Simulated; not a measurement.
An input meant for Sn(SH)Me3 (C3H10SSn) (charge 0, triplet).

```yaml
crystal:
  periodic: [false, false, false]
  atoms:
    - {symbol: Sn, position_ang: [-0.030945, 0.064068, 0.244972]}
    - {symbol: S, position_ang: [-0.078944, 0.146293, 2.709230]}
    - {symbol: H, position_ang: [0.540366, -1.060707, 2.840344]}
    - {symbol: C, position_ang: [2.036649, 0.060757, -0.423426]}
    - {symbol: H, position_ang: [2.074466, 0.140744, -1.527968]}
    - {symbol: H, position_ang: [2.537289, -0.876019, -0.112295]}
    - {symbol: H, position_ang: [2.569202, 0.920387, 0.025856]}
    - {symbol: C, position_ang: [-1.064362, 1.870587, -0.361295]}
    - {symbol: H, position_ang: [-1.158453, 1.895512, -1.464896]}
    - {symbol: H, position_ang: [-0.497450, 2.760233, -0.026946]}
    - {symbol: H, position_ang: [-2.075153, 1.894799, 0.088309]}
    - {symbol: C, position_ang: [-1.077086, -1.723172, -0.412977]}
    - {symbol: H, position_ang: [-2.090662, -1.741141, 0.030462]}
    - {symbol: H, position_ang: [-0.526005, -2.627644, -0.091378]}
    - {symbol: H, position_ang: [-1.158891, -1.724716, -1.518002]}
basis:
  gaussian: {orbitals: def2-SVPD, fitting: {mean_field: def2-universal-jkfit}}
magnetization: {spin_polarized: true, initial_magnetization: 2}
hamiltonian: {xc: {name: HF}}
correlation: {method: mp2, frozen_orbitals: {Sn: 9}}
scf: {omitted_lower_state_checks: [starts]}
output: {forces: true}
```

```sh
$ dft run in.yaml --threads 2 --pin off --events-out ev --progress --plain --max-ram 32768MiB --backend cpu
```

It prints (some lines left out):

```
Functional definition: HF
Error: "frozen_orbitals" has no count for S
```

(1) Something in this input is off. What?

## Answers

(1) Frozen orbitals are typed for one element alone, and the program wants a count for each (the count typed has to fit that element's core, too). The program refused the input.

Run time: the calculation behind this (15 atoms in its input) lasted 0.11 s of wall time on 2 threads of AMD EPYC 7R13. The host was shared with other jobs. The program was a development build.
